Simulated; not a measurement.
# Abstraction of Br: CHBr2I + SiH3(SiH2) → CHBrI + SiH2(SiH3)Br

Species: CHBr2I (dibromoiodomethane) `BrC(Br)I`, singlet; SiH3(SiH2), doublet; CHBrI `Br[CH]I`, doublet; SiH2(SiH3)Br, singlet. A radical takes Br: the energy is the difference in strength between the C–Br bond broken and the Si–Br bond made.

Shapes, held fixed at every level: PBE0-D4/def2-TZVP. Programs: an electronic-structure code. The zero-point and thermal change to 298 K, harmonic and unscaled (PBE0-D4/def2-TZVP), is -0.6 kJ/mol.

| level | kind | ΔH(298 K) (kJ/mol) | less CCSD(T)/def2-TZVPP | core time (sum over the molecules) |
| --- | --- | --- | --- | --- |
| MP2/def2-TZVPP | perturbation theory | -107.3 | +15.7 | – |
| SPW92/def2-TZVPP | LDA | -113.9 | +9.1 | 13 s |
| PBE0-D4/def2-TZVPP | global hybrid | -127.6 | -4.6 | 33 s |
| wB97M-V/def2-TZVPP | range-separated hybrid | -131.4 | -8.4 | 2 min |
| wB97X-V/def2-TZVPP | range-separated hybrid | -135.6 | -12.6 | 87 s |
| CCSD(T)/def2-SVP | coupled cluster or CI | -120.3 | +2.7 | 43 s |
| CCSD/def2-SVP | coupled cluster or CI | -125.6 | -2.6 | – |
| CCSD(T)/def2-TZVPP | coupled cluster or CI | -123.0 | 0.0 | 9.4 min |

The highest level, CCSD(T)/def2-TZVPP, gives ΔH(298 K) = -123.0 kJ/mol; the levels span -135.6 to -107.3. The column of differences is taken from that level and isn't an error. No measured value is set beside it here. Spin contamination: CHBrI (⟨S²⟩ up to 0.78). Open shells run unrestricted. For atoms past krypton def2 sets carry core potentials with scalar relativity. Relativity is left out for Br. Outer-core shells of Br, I are correlated, in sets that cover them unevenly. Core time is wall time times threads, on shared x86 and Arm servers, and rough.

Timing: 28 timed runs behind this (inputs of 4 to 8 atoms) took 0.55 s to 2.9 min of wall time each (median 5.8 s), on 2 to 4 threads of Arm Neoverse V2 or Intel Xeon 6975P-C (where recorded). Of these: PBE0-D4/def2-TZVPP single point (4 runs), 1.4 to 4.6 s each; wB97X-V/def2-TZVPP single point (4 runs), 3.3 to 14 s each; wB97M-V/def2-TZVPP single point (4 runs), 4.6 to 19 s each; PBE0-D4/def2-TZVP vibrational analysis (4 runs), 35 s to 2.9 min each. Each time covers all that its run computed. Some hosts were shared, and the program was a development build.
